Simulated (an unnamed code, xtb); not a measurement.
One start relaxed at several levels (xtb for GFN2-xTB, else the unnamed code in def2-TZVP; the unnamed code runs restricted): C2H10OSi2 (intended: SMILES O[SiH2]CC[SiH3]), all coordinates scaled by 0.85.

```xyz
15

O      0.7290    -1.9265     1.7224
Si    -0.0937    -1.2184     0.7479
C      0.4105     0.2929     0.6238
C     -0.3490     1.0138    -0.1496
Si    -0.1111     0.7138    -1.7005
H      0.5619    -1.5491     2.4560
H     -0.0011    -1.7913    -0.3585
H     -1.2861    -1.2299     1.1227
H      0.3976     0.6642     1.4915
H      1.3037     0.3036     0.3176
H     -1.2598     0.8823     0.0614
H     -0.1475     1.9250    -0.0073
H      1.1004     0.8564    -1.9722
H     -0.4687    -0.4518    -1.9730
H     -0.7859     1.5150    -2.3821
```
Charge 0, spin multiplicity 1.

Bonds are judged by distance (1.2 times the sum of covalent radii, 1.32 for bridging hydrogen, 1.5 where pieces are held stiffly; atoms across a flat four-ring of two O, N, S or halogen bridges, and doubly bridged s-block atoms, are not joined).

```csv
level,first stationary point,lowering from it (kcal/mol),final structure,point group,C–C bonds (Å),C–Si bonds (Å),O–Si bonds (Å),lowest mode (cm⁻¹),"rough cost (core-s, shared machine)"
GFN2-xTB,minimum,0.0,same bonds,C1,1.529,1.899 to 1.903,1.630,42,-
PBE,minimum,0.0,same bonds,C1,1.544,1.889 to 1.894,1.670,43,800
PBE0,minimum,0.0,same bonds,C1,1.535,1.876 to 1.882,1.651,44,1000
```

PBE0: Another start of this set ends 0.49 kcal/mol lower at this level (same bonds; that end against this one: another conformation, C–Si–O–H torsions 171° against 68°; C1).
